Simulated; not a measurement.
Stepwise reaction of `C[S][Mg][S]C` with hydrogen, as a gas-phase model of exchange steps in deposition or etching. ΔE in kJ/mol; ΔG adds harmonic PBE0-D4 terms to CCSD(T)/CBS, at 1 bar.

Gas-phase electronic energies from the program, PBE0-D4/def2-TZVP geometries. CCSD(T)/CBS is the MP2 limit (def2-TZVPP, def2-QZVPP) plus CCSD(T) − MP2 in def2-TZVPP, frozen cores. This one scheme is used for every species. Functionals use def2-TZVPP. B3LYP here is the variant with VWN-RPA as its local correlation; programs differ in this. For Mg outer-core shells are correlated without core-valence functions, which leaves a few kJ/mol of doubt a bond. One conformer a species, not always the lowest.

```csv
step,reaction,PBE-D4,B3LYP-D4,ωB97M-V,CCSD(T)/CBS,ΔG(600 K)
1,`C[S][Mg][S]C` + H₂ → `C[S][MgH]` + CH₃SH,93.3,90.9,88.6,99.7,87.7
2,`C[S][MgH]` + H₂ → `[MgH2]` + CH₃SH,95.2,92.2,91.0,99.4,99.8
```

(1) By hand: ΔE of the 2 steps together at CCSD(T)/CBS.

## Answers

(1) (99.7) + (99.4) = 199.1 kJ/mol, or 99.6 kJ/mol a step.

In ΔE the steps differ by no more than 0.3 kJ/mol. All are uphill at CCSD(T)/CBS. ΔG lies between 87.7 and 99.8 kJ/mol a step. PBE-D4 differs from CCSD(T)/CBS by -6.4 to -4.2 kJ/mol a step. Isolated molecules leave out the surface, adducts and barriers. Largest T1 diagnostic: 0.009.

Wall-clock times of runs on species here (2 to 11 atoms): PBE0-D4/def2-TZVPP single point (5 runs), 0.05 to 2.8 s each on 2 to 4 threads; MP2/def2-QZVPP single point, 15 s on 4 threads. They ran on AMD EPYC 7R13 or Intel Xeon 6975P-C (where recorded). Some hosts were shared, so the times are rough. The program was a development build.
